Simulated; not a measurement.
Consider the ligand exchange at a Ge–C bond: `C[CH2][GeH]([F])[Cl]` + NH₃ → `[NH2][GeH]([F])[Cl]` + ethane.

Isolated molecules relaxed with PBE0-D4/def2-TZVP; ΔE leaves out vibrations. CBS: MP2 limit from def2 TZ/QZ plus the TZ coupled-cluster correction, frozen cores. This one scheme is used for every species. For Ge outer-core shells are correlated without core-valence functions, which leaves a few kJ/mol of doubt a bond. Scalar relativity is left out up to krypton. One conformer a species, not always the lowest.

```tsv
species	CCSD(T)/CBS(def2) energy (Eh)
`C[CH2][GeH]([F])[Cl]`	-2715.49238
NH₃	-56.50880
`[NH2][GeH]([F])[Cl]`	-2692.28962
`CC`	-79.71954
```

(1) Work out ΔE.

Largest T1 diagnostic among the species: 0.011.

## Answers

(1) ΔE = (-2692.28962) + (-79.71954) − (-2715.49238) − (-56.50880) = -0.00798 Eh = -0.22 eV.

In def2-TZVPP, CCSD(T) changes the Hartree–Fock value by +0.16 eV (the triples alone add +0.02 eV) and MP2 changes it by +0.16 eV. The D4 term adds +0.05 eV with B3LYP and +0.03 eV with PBE0; it sums over pairs of atoms, weighted by their polarisabilities, and B3LYP, whose exchange is more repulsive, gets the larger term.

B3LYP here is the variant with VWN-RPA as its local correlation; programs differ in this.

Wall-clock times of runs on species here (4 to 11 atoms): PBE0-D4/def2-TZVPP single point (4 runs), 0.46 to 7 s each; PBE0-D4/def2-TZVP vibrational analysis (3 runs), 7.5 s to 4.4 min each. They ran on 2 threads of AMD EPYC 7R13 (where recorded). Some hosts were shared, so the times are rough. The program was a development build.
